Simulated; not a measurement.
A set of 12 reactions (ligand exchange), with CCSD(T)/CBS values in kJ/mol:

| reaction | ΔE |
| --- | --- |
| `N[SiH](O)F` + HCl → `N[SiH](F)Cl` + H₂O | 7.8 |
| `C[BH][GaH2]` + `C[SiH2]N` → `CBN[SiH2]C` + `[GaH3]` | -150.0 |
| `B[SiH2]OC[SiH3]` + `COB(C)O` → `COB(C)O[SiH3]` + `B[SiH2]OC` | -107.4 |
| `N[SiH2][S][AlH2]` + `CB[TeH]` → `CB[Te][AlH2]` + `N[SiH2]S` | 22.2 |
| `O[SiH2][SiH](O)F` + `[NH2][ZnH]` → `O[SiH2][NH][ZnH]` + `O[SiH2]F` | -110.7 |
| `BC1OC1=C` + `[OH][GaH2]` → `B[O][GaH2]` + `C=C1CO1` | -115.6 |
| `F[Si](F)(Cl)[GeH3]` + `O[SiH](Cl)Cl` → `Cl[SiH](Cl)[O][GeH3]` + `F[SiH](F)Cl` | -34.2 |
| `B[NH][GaH2]` + `B1N[SiH2]1` → `BN1B[SiH2]1` + `[NH2][GaH2]` | 43.8 |
| `CCBS` + CH₃SH → `CSBS` + `CC` | -82.3 |
| `OC[SiH2]CCl` + HCl → `ClC[SiH2]Cl` + CH₃OH | -114.2 |
| `C=C([SiH3])CF` + `[OH][Ga]([OH])[Cl]` → `[OH][Ga]([Cl])[O][SiH3]` + `C=CCF` | -99.2 |
| `[SiH3]C=C([SiH3])[SiH3]` + `[OH][In]([SH])[Cl]` → `[SiH3][O][In]([SH])[Cl]` + `[SiH3]/C=C/[SiH3]` | -108.3 |

Program: an electronic-structure code. Geometries: PBE0-D4/def2-TZVP. ΔE: electronic, gas phase. CCSD(T)/CBS adds triple-zeta CCSD(T) − MP2 to the extrapolated MP2 energy (def2 sets, frozen cores). This one scheme is used for every species. Functionals use def2-TZVPP. B3LYP here is the variant with VWN-RPA as its local correlation; programs differ in this. def2 core potentials past Kr. For Ga, Ge, In, Te outer-core shells are correlated without core-valence functions, which leaves a few kJ/mol of doubt a bond. Scalar relativity is left out up to krypton. One conformer a species, not always the lowest.

Problem. Give the mean, mean absolute and largest difference (level minus CCSD(T)/CBS, kJ/mol) for: B3LYP-D4, ωB97X-V, ωB97M-V, PBE, r2SCAN, PBE0, B3LYP, HF/def2-TZVPP, MP2/def2-TZVPP, CCSD/def2-TZVPP, HF/def2-QZVPP, MP2/def2-QZVPP, MP2/CBS(def2), CCSD/CBS(def2). (Best estimate.)

Solution. The program gave:
```csv
level,mean,mean absolute,largest
B3LYP-D4,0.5,3.3,10.1
ωB97X-V,0.7,2.1,7.0
ωB97M-V,0.6,2.6,-7.8
PBE,9.4,11.0,29.1
r2SCAN,2.0,3.3,8.3
PBE0,4.7,6.0,16.6
B3LYP,-0.1,3.8,10.7
HF/def2-TZVPP,-14.4,17.0,-33.9
MP2/def2-TZVPP,-3.2,3.8,-9.9
CCSD/def2-TZVPP,-1.9,4.2,-7.5
HF/def2-QZVPP,-15.2,18.0,-35.8
MP2/def2-QZVPP,-3.3,3.4,-7.8
MP2/CBS(def2),-2.9,3.4,-6.3
CCSD/CBS(def2),-1.5,2.5,-5.5
```

The largest T1 diagnostic in the set is 0.016, for `[NH2][ZnH]` (customary mark 0.02).

CCSD(T)/CBS is a level of theory with its own doubt, and the functionals carry their triple-zeta basis error, so these figures describe this set and don't rank the functionals.

Wall-clock times of runs on species here (2 to 15 atoms): PBE0-D4/def2-TZVPP single point (47 runs), 0.2 to 17 s each on 2 to 4 threads, plus one NVIDIA H100 GPU for 2 of the runs; B97M-V/def2-TZVPP single point (39 runs), 0.55 to 16 s each on 2 to 4 threads; MP2/def2-QZVPP single point (30 runs), 4.4 to 39 s each on 2 to 4 threads, plus one NVIDIA H100 GPU for 4 of the runs; PBE0-D4/def2-TZVP vibrational analysis (38 runs), 0.8 s to 4.3 min each on 2 to 4 threads, plus one NVIDIA H100 GPU for one of the runs. They ran on various AMD EPYC, Arm Neoverse and Intel Xeon processors (where recorded). Some hosts and some GPUs were shared with other jobs. The program was a development build.
